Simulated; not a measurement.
The numbers below are computed, except where a source is named.
Initial-state core-level shifts of the bohrium ion Bh3+ when its valence configuration changes from [Rn] 5f14 6d4. Level of theory: Dirac Kohn-Sham, PBE, spin-unpolarised, spherical densities, finite nucleus; open shells fill j = l - 1/2 first; Fermi nuclear charge, rms radius 5.97 fm (estimated from 0.836 A^(1/3) + 0.57 fm) (a radial shooting solver on a logarithmic mesh with Libxc functionals). Shifts are changes of the shell-averaged eigenvalues in eV (positive: less bound); the change of the density at the nucleus, which sets a Mossbauer isomer shift, is in e/bohr^3, on a base of 2.244e+07.

valence	3s	3d	4p	4f	density at nucleus
5f13 6d4 7s1	-10.755	-10.750	-10.567	-10.635	+1858
5f13 6d4 7s0.5 7p0.5	-11.269	-11.264	-11.083	-11.151	+1309
5f14 6d3 7s1	-2.521	-2.531	-2.499	-2.497	+1307
5f13.5 6d4 7s0.5	-5.312	-5.310	-5.224	-5.257	+897
5f11 6d4 7s1 7p2	-35.704	-35.689	-34.985	-35.209	+3807
5f12 6d4 7p2	-24.012	-24.003	-23.592	-23.735	+1592
5f12 6d3.5 7p2.5	-26.509	-26.505	-26.068	-26.210	+1659
5f13 6d5	-8.596	-8.580	-8.427	-8.495	+513
5f12 6d4 7s0.5 7p1.5	-23.518	-23.508	-23.095	-23.238	+2196

Time and hardware: 10 timed runs behind this took 0.19 to 0.2 s of wall time each (median 0.2 s), on one thread (processor not recorded).
